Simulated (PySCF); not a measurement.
**`FC(C=C=CC)(F)F`, C5H5F3**

Geometry:
```
atom   x (Å)   y (Å)   z (Å)
  C1  -2.248   0.103   0.995
  C2  -1.103   0.880   0.423
  C3  -0.054   0.366  -0.164
  C4   0.998  -0.152  -0.745
  C5   2.234  -0.543   0.003
  F6   2.134  -0.309   1.310
  F7   2.497  -1.845  -0.159
  F8   3.302   0.125  -0.452
  H9  -2.111  -0.978   0.860
 H10  -3.196   0.399   0.516
 H11  -2.352   0.310   2.072
 H12  -1.138   1.975   0.510
 H13   1.034  -0.333  -1.826
```

Method used: TDDFT wB97X-D/aug-cc-pVDZ excited states, vertical, gas phase in PySCF 2.14.0. Geometry: PBE0-D3(BJ)/def2-SVP.

Give the one- and two-photon strengths of the lowest singlets.

δ for parallel linear polarisation; σ at the peak of a Lorentzian of half width 0.1 eV, single beam; Ω is circular over linear.
```tsv
state	E (eV)	f	photon λ (nm)	δ (au)	σ (GM)	Ω	main
S1	5.64	0.000	440	0.5	0.01	1.50	HOMO→LUMO+4 0.44, HOMO→LUMO 0.30
S2	6.41	0.000	387	0.91	0.01	1.47	HOMO−1→LUMO+5 0.48, HOMO−1→LUMO+3 0.24
S3	7.09	0.026	350	20.6	0.38	1.42	HOMO→LUMO 0.49, HOMO→LUMO+1 0.19
S4	7.26	0.006	342	10.8	0.21	0.37	HOMO−1→LUMO 0.31, HOMO→LUMO+5 0.19
S5	7.52	0.439	330	43.4	0.90	1.07	HOMO−1→LUMO 0.37, HOMO→LUMO+5 0.14
```

Among these, the strongest one-photon state is S5, the strongest two-photon state S5, with a dipole change of 3.9 D (relaxed, norm of the difference vector).

The PySCF run behind this (13 atoms in its input) took 77 s of wall time on one thread of Arm Neoverse V1. The host was shared with other jobs.
